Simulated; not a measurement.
Results of a calculation; reference values are marked as such.
Correlation energies from several functionals, in hartree. Species: Cd2+ [Kr] 4d10; No+ [Rn] 5f14 7s1. Level of theory: non-relativistic Kohn-Sham, exchange-only B88, spin-polarised, spherical densities, point nucleus (a radial shooting solver on a logarithmic mesh with Libxc functionals). Every spin shell is full or empty, so the densities are truly spherical. Functionals are evaluated on that one density, not self-consistently.

functional,Cd2+,No+
PW92,-4.4710,-10.933
VWN5,-4.4908,-10.976
Wigner,-2.4775,-5.4693
Chachiyo,-4.4121,-10.824
PBE,-2.4893,-6.5899
PBEsol,-2.8142,-7.3327
LYP,-2.3665,-5.6230
P86,-2.8135,-7.3716
PW91,-2.6900,-7.0468
TPSS,-2.4911,-6.5847
revTPSS,-2.5193,-6.6306
SCAN,-2.4744,-6.6595
r2SCAN,-2.4876,-6.6652

Time and hardware: of two timed runs behind this, the shorter needed 0.14 s of wall time and the longer 0.25 s, on one thread (processor not recorded).
